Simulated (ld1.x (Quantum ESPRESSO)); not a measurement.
**How hard is this Cu PAW potential?**

Cu, PAW, made with ld1.x (Quantum ESPRESSO) 7.5 (BLYP, scalar-relativistic). Core [Ne], reference 3s2 3p6 3d10 4s0.5 4p0 (charge +0.5). Waves: 3s (bound): rcut 0.95, rcutus 1.25 bohr; 4s (bound): rcut 0.95, rcutus 1.25 bohr; 3p (bound): rcut 1.20, rcutus 1.35 bohr; 4p (bound, empty): rcut 1.20, rcutus 1.35 bohr; 3d (bound): rcut 0.70, rcutus 0.95 bohr; 3d channel at 0.75 Ry: rcut 0.70, rcutus 0.95 bohr. Local part: all-electron potential smoothed inside 1.25 bohr (lloc = -2). Core correction: Bessel-smoothed model core, default radius (core density twice the valence density). Augmentation charge: BG, radius 0.80 bohr.

The pseudo-atom Hamiltonian at the reference potential is diagonalised in spherical Bessel functions j_l(qr) that vanish at 20 bohr, with q² up to the cutoff. All-electron valence levels (Ry): 3s -8.7190, 4s -0.6046, 3p -5.5982, 4p -0.2585, 3d -0.6723.

Q: How do the lowest levels (Ry) of each channel move with the cutoff, and are there ghosts?

A:

```tsv
cutoff (Ry)	s #1	s #2	p #1	p #2	d #1	f #1	f #2	Σ f·Δε (mRy)
8	-7.6327	-0.4504	-3.6914	-0.1745	-0.0421	0.0328	0.1463	19993.9
15	-8.4569	-0.5162	-5.1507	-0.2089	-0.0431	0.0328	0.1463	9547.0
21	-8.6569	-0.5446	-5.4350	-0.2185	-0.0441	0.0328	0.1463	7417.2
35	-8.7166	-0.5759	-5.5890	-0.2304	-0.0485	0.0328	0.1463	6314.2
50	-8.7183	-0.6002	-5.5973	-0.2429	-0.1626	0.0328	0.1463	5107.5
60	-8.7187	-0.6038	-5.5974	-0.2526	-0.3669	0.0328	0.1463	3061.3
90	-8.7190	-0.6045	-5.5981	-0.2581	-0.6495	0.0328	0.1463	230.0
120	-8.7191	-0.6046	-5.5982	-0.2584	-0.6710	0.0328	0.1463	15.1
180	-8.7191	-0.6046	-5.5982	-0.2585	-0.6721	0.0328	0.1463	3.4
230	-8.7191	-0.6047	-5.5982	-0.2585	-0.6723	0.0328	0.1463	1.3
350	-8.7191	-0.6047	-5.5982	-0.2585	-0.6724	0.0328	0.1463	0.1
400	-8.7191	-0.6047	-5.5982	-0.2585	-0.6724	0.0328	0.1463	0.0
```

Result: no extra level below or beside the all-electron valence levels (s, p, d, f tested); 10 mRy is reached at 160 Ry and 1 mRy at 260 Ry.

Test run stopped at test 3 of 7 (negative rho).

Run time: the calculation behind this took 1.1 s of wall time on one thread (processor not recorded).
